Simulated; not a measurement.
Geometry (Å), basis def2-TZVP:
```xyz
2

Sr     0.00000     0.00000    -0.76714
Cl     0.00000     0.00000     1.71478
```

Output of a run of the program:

```
WARN dft: RAYON_NUM_THREADS=1 ignored (pool sized by the plan → 1); use --threads N
Functional definition: r2SCAN
integrals: 0.02 GiB planned
569 factors; their error is unknown
mean field: 0.15 GiB planned
mean field evaluation 1: about -13346.2887 eV, gradient 5.6e1 eV
mean field evaluation 2: about -13209.0348 eV, gradient 1.8e2 eV
mean field evaluation 4: about -13354.0390 eV, gradient 1.3e1 eV
mean field evaluation 8: about -13354.5615 eV, gradient 1.3e-1 eV
mean field evaluation 16: about -13354.5593 eV, gradient 2.3e-5 eV
mean field -13354.55929284 eV, -490.7710019663 hartree, gradient 2.3e-5 eV, S^2 0.000000; 0 other end points of the search recorded, 0 dependent functions left out
the calculation of the forces begins
reference -13354.55930729 eV, -490.7710024976 hartree; 13, 13 occupied and 57, 57 virtual orbitals, 569 factors
relax step   1: F+E_penalty+E_count = -13354.55929284 eV  Δ(F+E_penalty+E_count) = +0.000e0 eV  max|allowed force component| = 1.397e-1 eV/Å  Δτ_max = 0.0000 Å  (26 SCF iters, accepted)
these checks for a lower state are left out or cut short: starts, cluster_reference, orbital_swaps, neighbouring_geometries, increment
integrals: 0.02 GiB planned
569 factors; their error is unknown
mean field: 0.15 GiB planned
mean field -13354.55961858 eV, -490.7710139372 hartree, gradient 2.0e-5 eV, S^2 0.000000; 0 other end points of the search recorded, 0 dependent functions left out
the calculation of the forces begins
reference -13354.55963280 eV, -490.7710144597 hartree; 13, 13 occupied and 57, 57 virtual orbitals, 569 factors
relax step   2: F+E_penalty+E_count = -13354.55961858 eV  Δ(F+E_penalty+E_count) = -3.257e-4 eV  max|allowed force component| = 1.111e-1 eV/Å  Δτ_max = 0.0102 Å  (29 SCF iters, accepted)
these checks for a lower state are left out or cut short: starts, cluster_reference, orbital_swaps, neighbouring_geometries, increment
integrals: 0.02 GiB planned
569 factors; their error is unknown
mean field: 0.15 GiB planned
mean field evaluation 32: about -13354.5601 eV, gradient 2.0e-5 eV
mean field -13354.56010769 eV, -490.7710319118 hartree, gradient 2.0e-5 eV, S^2 0.000000; 0 other end points of the search recorded, 0 dependent functions left out
the calculation of the forces begins
reference -13354.56012202 eV, -490.7710324381 hartree; 13, 13 occupied and 57, 57 virtual orbitals, 569 factors
relax step   3: F+E_penalty+E_count = -13354.56010769 eV  Δ(F+E_penalty+E_count) = -4.891e-4 eV  max|allowed force component| = 6.297e-4 eV/Å  Δτ_max = 0.0045 Å  (29 SCF iters, accepted)
integrals: 0.02 GiB planned
569 factors; their error is unknown
mean field: 0.15 GiB planned
mean field -13354.56010769 eV, -490.7710319118 hartree, gradient 2.0e-5 eV, S^2 0.000000; 1 other end points of the search recorded, 0 dependent functions left out
the calculation of the forces begins
reference -13354.56012202 eV, -490.7710324381 hartree; 13, 13 occupied and 57, 57 virtual orbitals, 569 factors
Total energy: -13354.56012202 eV, -490.7710324381 hartree
Atom 0 at    -0.000000     0.000000    -0.761375 Å, force    -0.000000    -0.000000     0.000630 eV/Å
Atom 1 at     0.000000    -0.000000     1.709018 Å, force    -0.000000     0.000000    -0.000630 eV/Å
Dipole moment:     0.000000     0.000000    -1.983551 e Å
```

Question: Write an input that produces this run.

Answer: This is not unique; one that fits is 
Input:
```yaml
crystal:
  periodic: [false, false, false]
  atoms:
    - {symbol: Sr, position_ang: [-0.00000000, -0.00000000, -0.76713990]}
    - {symbol: Cl, position_ang: [0.00000000, 0.00000000, 1.71478330]}
basis:
  gaussian:
    orbitals: def2-TZVP
hamiltonian:
  xc: {name: r2SCAN}
total_charge: 1
relax: {f_tol: 0.003, max_steps: 100}
```
